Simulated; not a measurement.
Relaxation path of HMDS (intended: SMILES C[Si](C)(C)N[Si](C)(C)C) (reference geometry (rough xTB geometry); pre-relaxed with GFN2-xTB). Level of theory: PBE0/def2-SVP, restricted as run.

SMILES: C[Si](C)(C)N[Si](C)(C)C
```xyz
28

C      0.6494    -2.5862     0.6329
Si     0.0693    -0.9008     1.3164
C     -1.0884    -1.1786     2.8044
C      1.5866     0.1269     1.8324
N     -0.8531    -0.0281     0.1227
Si    -0.3624     0.8913    -1.2742
C      1.0149    -0.0384    -2.2035
C      0.2724     2.6184    -0.7662
C     -1.9063     1.0754    -2.3760
H     -0.1913    -3.1868     0.2992
H      1.3138    -2.4569    -0.2150
H      1.1837    -3.1595     1.3846
H     -1.4451    -0.2380     3.2115
H     -1.9564    -1.7679     2.5261
H     -0.5783    -1.7083     3.6020
H      2.1728    -0.3822     2.5913
H      1.2918     1.0907     2.2346
H      2.2373     0.3105     0.9838
H     -1.8494    -0.0617     0.2655
H      1.3331     0.5032    -3.0889
H      0.6830    -1.0219    -2.5198
H      1.8860    -0.1736    -1.5710
H      0.5354     3.2180    -1.6325
H     -0.4791     3.1657    -0.2051
H      1.1549     2.5423    -0.1395
H     -1.6773     1.6320    -3.2786
H     -2.7003     1.6057    -1.8597
H     -2.2970     0.1088    -2.6774
```
Charge 0, spin multiplicity 1.

Energy above the end point at the optimiser's evaluations (trial steps that it rejected included):

(evaluation, kcal/mol): (1, 2.91); (2, 0.30); (3, 0.04); (4, 0.02); (5, 0.01); (6, 0.00); (7, 0.00); (8, 0.00); (9, 0.00)

Distances along the way (Å):

| evaluation | Si6–C8 | C1–Si2 | Si2–C3 |
|---|---|---|---|
| 1 | 1.91 | 1.91 | 1.91 |
| 2 | 1.89 | 1.89 | 1.89 |
| 4 | 1.88 | 1.88 | 1.88 |
| 5 | 1.88 | 1.88 | 1.88 |
| 7 | 1.89 | 1.88 | 1.88 |
| 9 | 1.88 | 1.88 | 1.88 |

Outcome: the intended bonds are there; minimum.
